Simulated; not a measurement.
Results of a calculation; reference values are marked as such.
Po I, configuration [Xe] 4f14 5d9.5 6s2 6p4.5 (fractional occupations, a model configuration). Code: a radial shooting solver on a logarithmic mesh with Libxc functionals. Model: Dirac Kohn-Sham, LDA (Slater exchange, Perdew-Wang correlation), spin-unpolarised, spherical densities, finite nucleus; open shells fill j = l - 1/2 first; Fermi nuclear charge, rms radius 5.5628 fm.

Normalised radial functions P(r) = r R(r) (large component), r in bohr:

r	5p3/2	5d5/2
0.002045	0.0073	0.0001
0.003227	0.0165	0.0002
0.005132	0.0367	0.0008
0.008162	0.0777	0.0030
0.01288	0.1500	0.0102
0.02048	0.2550	0.0324
0.03257	0.3348	0.0913
0.05139	0.2369	0.2095
0.08174	-0.1610	0.3527
0.13	-0.4684	0.2959
0.2051	0.0595	-0.1704
0.3262	0.6826	-0.5428
0.5188	-0.2406	0.0524
0.8186	-1.2151	0.9289
1.302	-0.7318	0.9015
2.07	-0.1299	0.3506
3.267	-0.0059	0.0577
5.195	0.0000	0.0028
8.263	0.0000	0.0000

5p3/2: eigenvalue -101.05 eV, 3 radial nodes at r = 0.0698, 0.199, 0.480 bohr, <r> = 0.944 bohr, 90 % of the charge inside 1.36 bohr. 5d5/2: eigenvalue -33.573 eV, 2 radial nodes at r = 0.179, 0.506 bohr, <r> = 1.18 bohr, 90 % of the charge inside 1.77 bohr.

The calculation behind this took 0.17 s of wall time on one thread (processor not recorded).
